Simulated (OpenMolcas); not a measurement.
Ni3+ (d7) in a complex was computed by CASSCF with the d shell active (OpenMolcas, ANO-RCC-VDZP on the metal). Its lowest spin-free states, and all those of the highest spin:

```csv
2S+1,Degeneracy,E (cm-1)
4,1,0.0
4,3,7689
4,3,13172
2,3,21327
2,2,21394
2,1,25188
2,3,26883
4,3,27965
2,3,29665
2,3,30580
2,2,31857
2,3,35449
```

Task: Is the site octahedral, tetrahedral or cube-like, axial, or of lower symmetry?

Result: The states with 2S+1 = 4 have orbital degeneracies 1, 3, 3, 3. Threefold states need a cubic site. For d7 at this spin an octahedron puts the threefold T1 below the threefold T2 and a tetrahedron or cube puts the single A2 below the threefold T2, so the site is a tetrahedron or a cube, which this pattern cannot tell apart. The first gap at this spin, 7690 cm-1, is |10Dq| in ligand-field theory. The run had Ni3+ with 4 ligands (hydrogen cyanide (N-bound)) in tetrahedral coordination (Td) at 1.81 Å. Ligand basis ANO-RCC-VDZP.

Without dynamic correlation the repulsion within the d shell is too large (B by tens of per cent), so at a given field states of lower spin stand too high. Ligand-to-metal charge-transfer states are missing. With no ligand orbital active B as a rule stays too high, so bands that hang on it stand too high and its fall with covalency is understated. No π* orbital is active, which lowers the field, and the bond length is a model value, so 10Dq can be off either way by tens of per cent, and charge-transfer states below the high d-d states are missing. No measured value stands beside these numbers; the geometry was imposed, not optimised, and the real ion may take another.

Cost: the OpenMolcas run behind this (13 atoms in its input) needed 85 s of wall time on one thread of Arm Neoverse V1. Launch command: `OMP_NUM_THREADS=1 MOLCAS_MEM=2457 MOLCAS_PROJECT=a pymolcas a.inp > a.log`. The host was shared with other jobs, which can slow a run.
